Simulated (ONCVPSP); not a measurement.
**Transferability test, ONCV potential for technetium**

ONCVPSP 4.0.1 input, shortened (lines: element, Z, core and valence counts, functional; n l f; lmax; l rc ep ncon nbas qcut; lloc lpopt rc5 dvloc0; l nproj debl; icmod fcfact rcfact), PBE, scalar-relativistic:

```
  Tc 43.00    8    2        4      upf
    1    0    2.00
    2    0    2.00
    2    1    6.00
    3    0    2.00
    3    1    6.00
    3    2   10.00
    4    0    2.00
    4    1    6.00
    4    2    5.00
    5    0    2.00
    2
    0    2.80    0.00    4    8    2.40
    1    2.95    0.45    4    9    2.60
    2    2.56    0.00    4    7    6.60
    4    5    1.75    6.00
    0    1    3.10
    1    2    0.60
    2    2    2.90
    0    0.00    0.00
```

In the p channel the program set the typed energies aside and used 0.050, 0.650 Ha.

Energies are relative to the spin-unpolarised reference configuration 4d5 5s2; without spin polarisation the order of configurations can differ from experiment.

```json
{"valence configuration": "4d5 5s1", "charge": "+1", "ΔE all-electron (eV)": "8.154", "error AE − PS (meV)": "+8.6"}
{"valence configuration": "4d5 5s0", "charge": "+2", "ΔE all-electron (eV)": "23.005", "error AE − PS (meV)": "+77"}
{"valence configuration": "4d4 5s0", "charge": "+3", "ΔE all-electron (eV)": "51.711", "error AE − PS (meV)": "+165"}
{"valence configuration": "4d4 5s2 5p1", "charge": "0", "ΔE all-electron (eV)": "6.606", "error AE − PS (meV)": "-24"}
```

The ONCVPSP run behind this took 2.8 s (wall time) on one thread (processor not recorded).
